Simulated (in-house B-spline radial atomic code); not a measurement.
Fr. Computed with a B-spline radial atomic code. Model: all-electron spherical atom, spin shells full or empty, radial basis limit, no spin-orbit coupling, Breit or QED, empty-state partial waves extrapolated as (l+1/2)^-4, RPA, G0W0 and static COHSEX of the highest shell as one setting changes (uncorrelated shells keep exact exchange).

Empty minority-spin level lies below the highest occupied level: each spin potential is zero at infinity, spin occupations fixed.

In a row where one electron alone is correlated, RPA and GW hold only self-correlation.

Without the two-electron picture change, core correlation of heavy ions comes too large.

Given: element Fr; charge 0; filled core Rn; hamiltonian one-electron scalar X2C; mean-field start r2SCAN; highest l of empty states 9; nuclear rms radius 5.6951 fm; highest mean-field shell 7s up.

Shell: 7s 1 0 (electrons up and down).

| lowest nl shells left uncorrelated | RPA correlation energy (hartree) | G0W0 level (eV) | G0W0 minus most complete (meV) | COHSEX level (eV) |
| --- | --- | --- | --- | --- |
| 0 | -7.6794 | -4.2347 | 0 | -5.3286 |
| 1 | -7.4139 | -4.2347 | 0 | -5.3286 |
| 2 | -7.1939 | -4.2347 | -0.1 | -5.3289 |
| 3 | -6.559 | -4.2346 | 0 | -5.3286 |
| 4 | -6.3568 | -4.235 | -0.3 | -5.3296 |
| 5 | -5.7285 | -4.2349 | -0.2 | -5.3295 |
| 6 | -4.6757 | -4.2341 | 0.6 | -5.3277 |
| 7 | ? | ? | ? | ? |
| 8 | -3.9252 | -4.2357 | -1 | -5.333 |
| 9 | ? | ? | ? | ? |
| 10 | -1.5669 | -4.2247 | 10 | -5.3106 |
| 11 | -1.4359 | -4.2268 | 7.9 | -5.3165 |
| 12 | -1.0356 | -4.2221 | 12.6 | -5.3077 |
| 13 | -0.32731 | -4.175 | 59.7 | -5.2248 |
| 14 | -0.23542 | -4.1701 | 64.6 | -5.2182 |
| 15 | -0.013969 | -3.8882 | 346.4 | -4.779 |

(1) What follows for lowest nl shells left uncorrelated = 7?

(2) What follows for lowest nl shells left uncorrelated = 9?

Answers

(1) RPA correlation energy -4.4888 hartree; G0W0 level -4.2357 eV; G0W0 minus most complete -1 meV; COHSEX level -5.3325 eV.

(2) RPA correlation energy -2.9561 hartree; G0W0 level -4.2334 eV; G0W0 minus most complete 1.3 meV; COHSEX level -5.3284 eV.

Time and hardware: 16 timed runs behind this needed 2 to 17 s of wall time each (median 10 s), on one thread of Arm Neoverse V1. The hosts were shared with other jobs, which can slow a run.
